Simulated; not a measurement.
Results of a calculation; reference values are marked as such.
Tl+, 80 electrons, occupied as [Xe] 4f14 5d9.5 6s2 5f0.5 (fractional occupations, a model configuration).

Level of theory: Dirac Kohn-Sham, B86b exchange with PBE correlation, spin-unpolarised, spherical densities, finite nucleus; open shells fill j = l - 1/2 first; Fermi nuclear charge, rms radius 5.4759 fm (a radial shooting solver on a logarithmic mesh with Libxc functionals).

Energy parts (eV):
part                       energy
total                  -551965.23
kinetic                 639044.60
electron-nucleus      -1393218.86
Hartree                 212627.29
exchange-correlation    -10418.25

Orbitals (lengths in bohr, moments of r in powers of bohr; <r^-3> diverges for s and p1/2):
orbital  occ.  eigenvalue (eV)       <r^4>    <r^-3>      <r^2>   <1/r>  small-component weight
1s1/2       2        -85452.56   3.761e-07         -  0.0003690   99.36                9.51e-02
2s1/2       2        -15213.58  0.00005418         -   0.005550   24.53                2.19e-02
2p1/2       2        -14609.46  0.00003200         -   0.003911   24.49                2.20e-02
2p3/2       4        -12543.72  0.00005093     22400   0.005095   19.69                1.94e-02
3s1/2       2        -3640.959    0.001960         -    0.03598   8.998                7.35e-03
3p1/2       2        -3367.272    0.001701         -    0.03272   8.913                7.30e-03
3p3/2       4        -2908.026    0.002394      5262    0.03909   7.659                6.55e-03
3d3/2       4        -2454.475    0.001575     922.0    0.02987   7.558                6.44e-03
3d5/2       6        -2356.395    0.001745     756.7    0.03159   7.276                6.24e-03
4s1/2       2        -822.7336     0.04331         -     0.1732   3.817                2.52e-03
4p1/2       2        -704.5649     0.04585         -     0.1760   3.708                2.42e-03
4p3/2       4        -592.9312     0.06368      1284     0.2077   3.274                2.13e-03
4d3/2       4        -399.6224     0.07441     203.4     0.2170   3.075                1.93e-03
4d5/2       6        -378.7925     0.08210     163.1     0.2281   2.976                1.86e-03
5s1/2       2        -143.4754       1.075         -     0.8631   1.572                6.62e-04
4f5/2       6        -129.3043      0.1334     35.24     0.2592   2.625                1.49e-03
4f7/2       8        -124.7044      0.1412     33.41     0.2665   2.587                1.46e-03
5p1/2       2        -103.7548       1.482         -     0.9979   1.448                5.76e-04
5p3/2       4         -83.4677       2.182     229.4      1.206   1.288                4.86e-04
5d3/2       4         -29.1880       7.369     22.92      2.061  0.9889                2.97e-04
5d5/2     5.5         -26.9103       8.625     17.79      2.221  0.9507                2.77e-04
6s1/2       2         -19.9634       54.00         -      5.970  0.5561                1.00e-04
5f5/2     0.5          -2.0440       19520  0.003454      116.9  0.1099                2.65e-06
5f7/2       0          -2.0439       19520  0.003413      117.0  0.1099                2.65e-06

The highest occupied level is 5f5/2 at -2.044 eV. The density falls to 0.001 e/bohr^3 at r = 3.86 bohr. Summed over all electrons, <r^2> = 107.5 bohr^2, which gives a Langevin (diamagnetic) susceptibility term of -85.2 x 10^-6 cm^3/mol.

Timing: the run behind this needed 0.19 s on one thread of Arm Neoverse V2. The host was shared with other jobs.
